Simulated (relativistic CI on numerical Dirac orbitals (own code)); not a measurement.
**Pa68+: q coefficients and field-shift factors**

Calculated at this level of theory: Dirac-Coulomb-Breit CI, orbitals from a KLI potential per configuration, derivatives by finite differences, unscaled Slater integrals, QED left out (own radial code, finite nucleus).

CI space (outside the closed core [Ne]): 3s2 3p6 3d5, 3s2 3p5 3d6, 3s2 3p4 3d7, 3s 3p6 3d6, 3p6 3d7, 3s 3p5 3d7, 3s2 3p6 3d4 4s, 3s2 3p6 3d3 4s2. Levels of other configurations are missing.

With x = (α/α₀)² − 1 an excitation energy changes as ω = ω₀ + qx; K = 2q/ω₀ is the relative enhancement. Terms are leading LS components, so labels can repeat. The field-shift factor is F = δν/δ⟨r²⟩ for the transition from the lowest level.

Lowest level 3s2 3p6 3d5 2D_5/2.

```tsv
Level	ω₀ (cm⁻¹)	q (cm⁻¹)	F (GHz/fm²)
3s2 3p6 3d5 6S_5/2	1390381	1.576e+06	103
3s2 3p6 3d5 4G_7/2	1504199	1.556e+06	103
3s2 3p6 3d5 2H_11/2	1509226	1.529e+06	104
3s2 3p6 3d5 4D_3/2	1531257	1.575e+06	103
3s2 3p6 3d5 2G_9/2	1579696	1.552e+06	105
3s2 3p6 3d5 2D_5/2	1627202	1.567e+06	105
3s2 3p6 3d5 2F_7/2	1670694	1.563e+06	104
3s2 3p6 3d5 2S_1/2	1687479	1.602e+06	105
3s2 3p6 3d5 2D_3/2	1880946	1.61e+06	110
3s2 3p6 3d5 6S_5/2	2881174	3.143e+06	205
3s2 3p6 3d5 4G_11/2	2971649	3.107e+06	207
3s2 3p6 3d5 4D_7/2	2976869	3.134e+06	205
3s2 3p6 3d5 4G_9/2	2995815	3.118e+06	206
```

At this charge energies of transitions that change n are usually good to better than 1 %, and those within a shell (Δn = 0) to a few per cent.

**Question.** Which transition from the lowest level has the largest |K|?

**Answer.** 3s2 3p6 3d5 6S_5/2 at 1390381 cm⁻¹, K = 2.27.
